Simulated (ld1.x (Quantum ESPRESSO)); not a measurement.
## Pseudopotential generation for actinium: PAW, revPBE, scalar-relativistic.

actinium, PAW, made with ld1.x (Quantum ESPRESSO) 7.5 (revPBE, scalar-relativistic). Core [Xe] 4f14 5d10 6s2, reference 5f0 6p6 6d1 7s0 7p0 (charge +2). Waves: 7s (bound, empty): rcut 2.40, rcutus 3.35 bohr; 7s channel at -0.45 Ry: rcut 2.40, rcutus 3.35 bohr; 6p (bound): rcut 2.75, rcutus 3.15 bohr; 7p (bound, empty): rcut 2.75, rcutus 3.15 bohr; 6d (bound): rcut 3.95, rcutus 4.80 bohr; 6d channel at -0.3 Ry: rcut 3.95, rcutus 4.80 bohr; 5f (bound, empty): rcut 1.35, rcutus 1.45 bohr; 5f channel at 3.15 Ry: rcut 1.35, rcutus 1.45 bohr. Local part: all-electron potential smoothed inside 1.25 bohr (lloc = -1). Core correction: Bessel-smoothed model core inside 0.75 bohr. Augmentation charge: PSQ, inside the norm-conserving radii.

All-electron outer shells of the reference configuration (revPBE, scalar-relativistic, ld1.x):

| shell | level (eV) | outermost node (bohr) | outermost maximum (bohr) |
| --- | --- | --- | --- |
| 5d | -92.66 | 0.45 | 0.86 |
| 6s | -53.02 | 0.84 | 1.47 |
| 6p | -32.45 | 0.95 | 1.75 |
| 7s | -13.80 | 1.88 | 3.44 |
| 6d | -13.28 | 1.17 | 2.46 |
| 5f | -12.07 | 0.47 | 1.25 |
| 7p | -9.62 | 2.32 | 4.42 |

Calculated quality:

* Configuration tests: test run stopped at test 1 of 7 (negative rho)
* Lowest eigenvalue of the overlap operator: -2.60 (d channel); it is negative, so in a basis up to 400 Ry S is not positive definite and the file is unfit for use
* Density cutoff estimated by the generator: 324 Ry

The ghost test of this file was not conclusive. Its overlap operator is not positive definite in a basis up to 400 Ry (lowest eigenvalue s -0.16, p -0.42, d -2.60), so the file is unfit for use: the generalised eigenproblem breaks down once the basis is large enough, and its test numbers describe a broken file.

Generation and tests took about 2.1 s on one core of a shared server CPU.
